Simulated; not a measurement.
The gradient vanishes at this geometry of [SbBr2]+ (point group C2v).

```xyz
3

Sb     0.8525     0.4748     0.2841
Br    -0.7963     1.1612    -1.3691
Br    -0.0563    -1.6360     1.0851
```
Charge +1, spin multiplicity 1.

Problem. Is this stationary point a minimum or a saddle point for B3LYP (VWN5)/def2-TZVP with def2 ECPs, unrestricted? Give the evidence from the Hessian.

Solution. Minimum. Vibrational wavenumbers (cm⁻¹): 92, 283, 286. No other multiplicity that converged ends lower. At this point <S²> = 0.00. Spin–orbit coupling is left out, which matters for heavy atoms.
